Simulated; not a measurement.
Reactions of `C[O][AlH][S][SiH3]`.

Gas-phase electronic energies from the program, PBE0-D4/def2-TZVP geometries. CBS: MP2 limit from def2 TZ/QZ plus the TZ coupled-cluster correction, frozen cores. Functionals use def2-TZVPP. Each species was taken in one conformer, which may not be the lowest. Close contacts that the SMILES don't draw, and that count in the energies: H···Al 2.00 Å in `N[SiH2][AlH][S][SiH3]`.

```tsv
reaction	CCSD(T)/CBS(def2) (eV)
`C[O][AlH][S][SiH3]` + `CC[SiH]` → `[AlH2][S][SiH3]` + `CC[Si]OC`	-0.08
`C[O][AlH][S][SiH3]` + `OC[SiH2]Cl` → `[SiH3]OC[SiH2]Cl` + `C[O][AlH][SH]`	?
`C[O][AlH][S][SiH3]` + `CCB(O)S` → `CCB(S)O[SiH3]` + `C[O][AlH][SH]`	-0.26
`C[O][AlH][S][SiH3]` + `CS[SiH2][SiH2]N` → `N[SiH2][AlH][S][SiH3]` + `CO[SiH2]SC`	0.34
```

Problem. Fill in the missing values. (An estimate is asked.)

Solution. Computed: `C[O][AlH][S][SiH3]` + `OC[SiH2]Cl` → `[SiH3]OC[SiH2]Cl` + `C[O][AlH][SH]`: -0.27 eV.

Largest T1 diagnostic: 0.013, for `CC[Si]OC`.

Wall-clock times of runs on species here: PBE0-D4/def2-TZVP vibrational analysis (7 runs), 47 s to 3 min each. They ran on 2 to 4 threads of various AMD EPYC, Arm Neoverse and Intel Xeon processors (where recorded), plus one NVIDIA H100 GPU for one of the runs. Some shared hosts and GPUs; development build.
